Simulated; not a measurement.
The inner images of a band of CH₄ClNOSi (9 atoms, charge 0, multiplicity 1) are given out of order.

Computed with RKS BLYP/cc-pVDZ.

Image 0:

```xyz
9
Properties=species:S:1:pos:R:3
N 0.881 0.916 -1.160
Si 0.108 -0.348 -0.263
Cl 0.809 -2.170 -1.036
C -0.558 -0.252 1.435
O -1.524 -0.228 0.205
H 0.402 1.823 -1.202
H 1.288 0.675 -2.068
H -0.610 0.690 2.013
H -0.708 -1.153 2.059
```

Image 6:

```xyz
9
Properties=species:S:1:pos:R:3
N 0.703 0.910 -1.080
Si 0.246 -0.408 -0.061
Cl 0.318 -2.138 -1.289
C 0.049 -0.084 1.717
O -1.473 -0.363 0.542
H 1.112 1.748 -0.658
H 1.010 0.761 -2.043
H -1.827 0.553 0.541
H -0.050 -1.025 2.312
```

Question: Put them in order from the first end to the last, with their energies above the first end.
A.
```xyz
9
Properties=species:S:1:pos:R:3
N 0.942 0.851 -1.059
Si 0.212 -0.367 -0.079
Cl 0.366 -2.156 -1.190
C 0.000 -0.136 1.714
O -1.535 -0.270 0.366
H 0.904 1.835 -0.779
H 1.011 0.737 -2.074
H -1.682 0.574 0.849
H -0.131 -1.115 2.236
```
B.
```xyz
9
Properties=species:S:1:pos:R:3
N 0.974 0.852 -1.087
Si 0.125 -0.333 -0.161
Cl 0.429 -2.172 -1.120
C -0.156 -0.110 1.645
O -1.586 -0.210 0.237
H 0.874 1.836 -0.817
H 1.040 0.747 -2.104
H -1.377 0.415 1.185
H -0.234 -1.072 2.204
```
C.
```xyz
9
Properties=species:S:1:pos:R:3
N 0.921 0.874 -1.158
Si 0.115 -0.381 -0.278
Cl 0.819 -2.201 -1.040
C -0.580 -0.218 1.402
O -1.529 -0.383 0.179
H 0.639 1.840 -0.961
H 1.069 0.739 -2.164
H -0.731 0.757 1.902
H -0.635 -1.073 2.101
```
D.
```xyz
9
Properties=species:S:1:pos:R:3
N 0.983 0.862 -1.098
Si 0.077 -0.330 -0.245
Cl 0.540 -2.189 -1.089
C -0.340 -0.141 1.528
O -1.563 -0.380 0.130
H 0.847 1.844 -0.830
H 1.053 0.759 -2.114
H -1.214 0.547 1.492
H -0.295 -1.018 2.210
```
E.
```xyz
9
Properties=species:S:1:pos:R:3
N 0.953 0.867 -1.136
Si 0.088 -0.361 -0.290
Cl 0.684 -2.206 -1.078
C -0.539 -0.188 1.408
O -1.530 -0.516 0.178
H 0.807 1.844 -0.859
H 1.054 0.774 -2.151
H -1.022 0.728 1.747
H -0.407 -0.988 2.166
```

Answer: C (+0.01 eV), E (+0.26 eV), D (+1.42 eV), B (+2.49 eV), A (+2.20 eV).

Time of the run: 4.5 min on 2 threads of Arm Neoverse N1 (shared host), peak memory 0.15 GiB.
